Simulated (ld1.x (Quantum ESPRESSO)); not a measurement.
## How hard is this Bk RRKJ potential?

ld1.x (Quantum ESPRESSO) 7.5 input, shortened:

```
&input
   title='Bk', zed=97., rel=1, dft='PBE', iswitch=3,
   config='[Rn] 5f9 6d0 7s0.5 7p0'
 /
 &inputp
   pseudotype=2, tm=.false., lloc=0,
   nlcc=.true.
 /
4
6P  2  1   6.00   0.00  2.25  2.25  0.0
6D  3  2   0.00   0.00  2.65  2.65  0.0
5F  4  3   9.00   0.00  1.05  1.05  0.0
6S  1  0   2.00   0.00  1.75  1.75  0.0
 &test
   configts(1)='5f9 6s2 6p6 6d0 7s0.5 7p0'
 /
```

Occupied shells without a wave of their own: 7s. They enter only through the test configuration that unscreens the potential, and ld1.x also counts them in the model core charge.

The pseudo-atom Hamiltonian at the reference potential is diagonalised in spherical Bessel functions j_l(qr) that vanish at 20 bohr, with q² up to the cutoff. All-electron valence levels (Ry): 6p -2.4956, 7p -0.5516, 6d -0.7168, 5f -1.0099, 6s -4.7558, 7s -0.8942.

Question: How do the lowest levels (Ry) of each channel move with the cutoff, and are there ghosts?

Answer:

```
cutoff (Ry)     p #1     p #2     p #3     d #1     f #1     f #2     s #1     s #2  Σ f·Δε (mRy)
          8  -2.4502  -0.5468  -0.2242  -0.7052  -0.1905  -0.0822  -4.3345  -0.8716        8517.6
         21  -2.4888  -0.5543  -0.2269  -0.7166  -0.1960  -0.0887  -4.7216  -0.9173        7440.2
         45  -2.4955  -0.5555  -0.2273  -0.7168  -0.2117  -0.1078  -4.7484  -0.9232        7201.5
         90  -2.4956  -0.5555  -0.2273  -0.7168  -0.8601  -0.1803  -4.7556  -0.9246        1349.9
        160  -2.4956  -0.5555  -0.2273  -0.7168  -1.0098  -0.1816  -4.7558  -0.9247           2.5
        300  -2.4956  -0.5555  -0.2273  -0.7168  -1.0100  -0.1816  -4.7558  -0.9247           0.3
        400  -2.4956  -0.5555  -0.2273  -0.7168  -1.0101  -0.1816  -4.7558  -0.9247           0.0
```

Result: no extra level below or beside the all-electron valence levels (p, d, f, s tested); 10 mRy is reached at 160 Ry and 1 mRy at 230 Ry.

The potential misses its own reference levels by up to 0.4 eV. ld1.x takes every shell without a wave as core, so the model core holds the 7s electrons as well and exchange and correlation see them twice. This cancels in the reference configuration, but the file is broken for other ones, and its errors say nothing about a proper core correction. Its largest configuration-test error is +820 meV.

The run behind this needed 4.4 s on one thread (processor not recorded).
